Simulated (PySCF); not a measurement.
All of these have the formula C5H7NSSi. Method used: PySCF 2.14.0, density-fitted response routines, TDDFT PBE0/def2-SVPD, vertical, gas phase, core orbitals frozen in the response. Geometries: GFN2-xTB; one conformer of each isolated species. Triplets are in the Tamm–Dancoff approximation.

A. `N#C[Si@@H]1C=CCCS1`
B. `CC(=C=S)C[SiH2]C#N`
C. `c1cnc([SiH2]S)cc1`
D. `CS[SiH2]CC#CC#N`

Lowest singlet levels (six at most, fewer where fewer were computed) with oscillator strengths:

1. 246 nm (f 0.000); 237 nm (f 0.002); 235 nm (f 0.009); 230 nm (f 0.001); 229 nm (f 0.000); 226 nm (f 0.034); T1 4.12 eV
2. 247 nm (f 0.005); 234 nm (f 0.011); 220 nm (f 0.002); 198 nm (f 0.017); 196 nm (f 0.007); 195 nm (f 0.005); T1 4.14 eV
3. 558 nm (f 0.000); 255 nm (f 0.049); 238 nm (f 0.015); 234 nm (f 0.064); 223 nm (f 0.016); 216 nm (f 0.007); T1 1.84 eV
4. 266 nm (f 0.003); 260 nm (f 0.005); 250 nm (f 0.000); 242 nm (f 0.010); 222 nm (f 0.061); 209 nm (f 0.022); T1 4.01 eV

Question: Match each spectrum to its molecule.

Answer: 1 = D, 2 = A, 3 = B, 4 = C.
- A: S1 at 5.03 eV, HOMO→LUMO (95%); Löwdin shares by element: HOMO sulfur 70%, carbon 13% or more, silicon 7%; LUMO carbon 60% or more, silicon 12% (atoms not listed hold the other 28%); HOMO -7.30 and LUMO -1.10 eV.
- B: S1 at 2.22 eV, HOMO→LUMO (100%); Löwdin shares by element: HOMO carbon 47% or more, sulfur 41%; LUMO carbon 51% or more, sulfur 41%; HOMO -6.37 and LUMO -2.41 eV.
- C: S1 at 4.66 eV, HOMO-1→LUMO (99%); Löwdin shares by element: HOMO sulfur 75%, silicon 11%, hydrogen 7% or more; LUMO carbon 54% or more, nitrogen 21% (atoms not listed hold the other 25%); HOMO -6.99 and LUMO -1.32 eV; point group Cs, 1 of its 6 listed states under f = 0.0005.
- D: S1 at 5.04 eV, HOMO-1→LUMO+1 (81%), HOMO-2→LUMO (14%); Löwdin shares by element: HOMO sulfur 70%, carbon 10% or more, silicon 9%; LUMO carbon 57% or more, nitrogen 22% (atoms not listed hold the other 21%); HOMO -7.28 and LUMO -1.21 eV; point group Cs, 2 of its 6 listed states under f = 0.0005.
A and D have S1 within 0.01 eV of each other; their strongest listed levels stand at 6.25 eV (f 0.017) and 5.48 eV (f 0.034).

Run times: 4 timed runs behind this (TDDFT PBE0/def2-SVPD; inputs of 15 atoms) took 84 s to 1.7 min of wall time each, on one thread of Arm Neoverse N1. The hosts were shared with other jobs.
